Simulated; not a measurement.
The numbers below are computed, except where a source is named.
U I, configuration [Rn] 5f3 6d1 7s2.

Level of theory: scalar-relativistic Kohn-Sham, BLYP, spin-polarised, spherical densities, point nucleus; open shells are filled with parallel spins first (spin-orbit coupling, left out, can overturn this in heavy ions) (a radial shooting solver on a logarithmic mesh with Libxc functionals).

Energy parts (eV):
part                       energy
total                  -761384.95
kinetic                 896731.39
electron-nucleus      -1928563.90
Hartree                 283322.19
exchange-correlation    -12874.64

Orbitals (lengths in bohr, moments of r in powers of bohr):
orbital  occ.  eigenvalue (eV)   <1/r>      <r>
1s up       1        -116120.2   123.1  0.01363
1s down     1        -116120.2   123.1  0.01363
2s up       1        -21711.14   28.98  0.05726
2s down     1        -21711.13   28.98  0.05726
2p up       3        -18024.37   24.15  0.05340
2p down     3        -18024.35   24.15  0.05340
3s up       1        -5481.163   10.68   0.1478
3s down     1        -5480.907   10.68   0.1478
3p up       3        -4458.381   9.319   0.1521
3p down     3        -4458.115   9.320   0.1521
3d up       5        -3574.296   8.647   0.1383
3d down     5        -3574.085   8.647   0.1383
4s up       1        -1396.205   4.657   0.3201
4s down     1        -1396.024   4.657   0.3201
4p up       3        -1062.310   4.092   0.3450
4p down     3        -1062.159   4.092   0.3450
4d up       5        -727.3607   3.697   0.3581
4d down     5        -727.1952   3.697   0.3580
4f up       7        -372.3298   3.353   0.3547
4f down     7        -372.0728   3.353   0.3546
5s up       1        -310.2457   2.097   0.6671
5s down     1        -309.3583   2.100   0.6663
5p up       3        -207.2344   1.806   0.7519
5p down     3        -206.0544   1.810   0.7506
5d up       5         -99.1528   1.495   0.8843
5d down     5         -97.6596   1.500   0.8824
5f up       3          -3.6801  0.9107    1.489
5f down     0          -2.0573  0.8968    1.537
6s up       1         -48.2828  0.8971    1.469
6s down     1         -46.5631  0.8943    1.473
6p up       3         -23.5443  0.7113    1.817
6p down     3         -22.0671  0.7053    1.831
6d up       1          -2.4404  0.4046    3.218
6d down     0          -1.6874  0.3771    3.496
7s up       1          -4.2664  0.3124    4.015
7s down     1          -3.7937  0.3006    4.165

The highest occupied level is 6d up at -2.440 eV. Summed over all electrons, <r^2> = 104.8 bohr^2, which gives a Langevin (diamagnetic) susceptibility term of -83 x 10^-6 cm^3/mol.

Cost: the run behind this took 0.4 s (wall time) on one thread (processor not recorded).
